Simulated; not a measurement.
Rn+, configuration [Hg] 6p5.

Method: scalar-relativistic Kohn-Sham, PBEsol, spin-polarised, spherical densities, point nucleus; open shells are filled with parallel spins first (spin-orbit coupling, left out, can overturn this in heavy ions); computed with a radial shooting solver on a logarithmic mesh with Libxc functionals.

Energy parts (Ry):
| part | energy |
|---|---|
| total | -47100.2330 |
| kinetic | 54052.9458 |
| electron-nucleus | -118170.9065 |
| Hartree | 17844.2041 |
| exchange-correlation | -826.4764 |

Orbitals (lengths in bohr, moments of r in powers of bohr; <r^-3> diverges for s and p1/2; r(max) is where P^2 peaks):
orbital  occ.  eigenvalue (Ry)      <r^2>  <r^-3>    r(max)       <r^4>
1s up       1        -7249.127  0.0003149       -  0.009118   2.778e-07
1s down     1        -7249.125  0.0003149       -  0.009118   2.778e-07
2s up       1        -1320.617   0.004749       -   0.05340  0.00003929
2s down     1        -1320.616   0.004749       -   0.05340  0.00003929
2p up       3        -1119.561   0.004120   35850   0.04491  0.00003377
2p down     3        -1119.559   0.004120   35850   0.04491  0.00003377
3s up       1        -324.3912    0.03047       -    0.1507    0.001398
3s down     1        -324.3902    0.03047       -    0.1507    0.001398
3p up       3        -267.5700    0.03197    8471    0.1519    0.001600
3p down     3        -267.5688    0.03197    8471    0.1519    0.001600
3d up       5        -213.2391    0.02652   994.8    0.1239    0.001229
3d down     5        -213.2380    0.02652   994.8    0.1239    0.001229
4s up       1        -77.83509     0.1435       -    0.3374     0.02955
4s down     1        -77.83341     0.1435       -    0.3374     0.02955
4p up       3        -59.23862     0.1655    2142    0.3578     0.04017
4p down     3        -59.23682     0.1655    2142    0.3578     0.04017
4d up       5        -38.84985     0.1833   225.4    0.3622     0.05233
4d down     5        -38.84784     0.1833   225.4    0.3622     0.05232
4f up       7        -16.62212     0.1963   47.99    0.3206     0.07193
4f down     7        -16.61992     0.1963   47.99    0.3206     0.07192
5s up       1        -15.51426     0.6605       -    0.7192      0.6191
5s down     1        -15.50963     0.6605       -    0.7193      0.6189
5p up       3        -10.08119     0.8522   447.4    0.8005       1.057
5p down     3        -10.07655     0.8517   447.5    0.8006       1.055
5d up       5         -4.09164      1.327   34.54    0.9352       2.803
5d down     5         -4.08231      1.321   34.65    0.9349       2.771
6s up       1         -2.28743      3.784       -     1.640       21.12
6s down     1         -2.24575      3.768       -     1.634       21.00
6p up       3         -1.19679      6.188   53.47     2.023       59.03
6p down     2         -1.14961      6.244   53.48     2.020       60.64

The highest occupied level is 6p down at -15.641 eV. Summed over all electrons, <r^2> = 64.69 bohr^2, which gives a Langevin (diamagnetic) susceptibility term of -51.2 x 10^-6 cm^3/mol. The density falls to 0.001 e/bohr^3 at r = 4.26 bohr. Spin moment in Bohr magnetons: 1.

Cost: the calculation behind this took 0.53 s (wall time) on one thread (processor not recorded).
